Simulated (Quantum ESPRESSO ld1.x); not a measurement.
Results of a calculation; reference values are marked as such.
Lr2+, configuration [Rn] 5f14 7s1.

Level of theory: scalar-relativistic Kohn-Sham, BLYP, spin-unpolarised, spherical densities, point nucleus (ld1.x of Quantum ESPRESSO 7.5).

Energy parts (eV):
part                      energy
total                 -1021788.2
kinetic                1280417.5
electron-nucleus      -2657999.5
Hartree                 371679.2
exchange-correlation    -15885.3

Orbitals (lengths in bohr, moments of r in powers of bohr; <r^-3> diverges for s and p1/2; r(max) is where P^2 peaks; r(90%) holds 90 % of the orbital's charge):
\begin{tabular}{lrrrrrr}
orbital & occ. & eigenvalue (eV) & r(max) & <r> & <r^-3> & r(90%) \\ \hline
1s & 2 & -154379 & 0.006451 & 0.01138 & - & 0.0214 \\
2s & 2 & -30219.1 & 0.04001 & 0.04775 & - & 0.0751 \\
2p & 6 & -23845.8 & 0.03566 & 0.04633 & 78280 & 0.0761 \\
3s & 2 & -7904.11 & 0.1145 & 0.1238 & - & 0.182 \\
3p & 6 & -6181.72 & 0.1206 & 0.1312 & 19880 & 0.196 \\
3d & 10 & -4963.51 & 0.09921 & 0.1201 & 1956 & 0.186 \\
4s & 2 & -2152.15 & 0.2538 & 0.2653 & - & 0.379 \\
4p & 6 & -1593.59 & 0.2777 & 0.2917 & 5542 & 0.420 \\
4d & 10 & -1129.33 & 0.2801 & 0.3013 & 507.6 & 0.444 \\
4f & 14 & -668.933 & 0.2385 & 0.2897 & 117.9 & 0.443 \\
5s & 2 & -516.136 & 0.5132 & 0.5341 & - & 0.752 \\
5p & 6 & -335.577 & 0.5788 & 0.6103 & 1469 & 0.866 \\
5d & 10 & -174.256 & 0.6429 & 0.7020 & 113.9 & 1.02 \\
5f & 14 & -27.9800 & 0.7627 & 0.9875 & 14.76 & 1.57 \\
6s & 2 & -87.4241 & 1.068 & 1.169 & - & 1.66 \\
6p & 6 & -46.0005 & 1.314 & 1.497 & 219.6 & 2.17 \\
7s & 1 & -18.4070 & 2.662 & 2.983 & - & 4.27 \\
\end{tabular}

The highest occupied level is 7s at -18.407 eV. The density falls to 0.001 e/bohr^3 at r = 4.02 bohr.

Timing: the calculation behind this took 0.84 s of wall time on one thread of Intel Xeon at 2.6 GHz. The host was shared with other jobs.
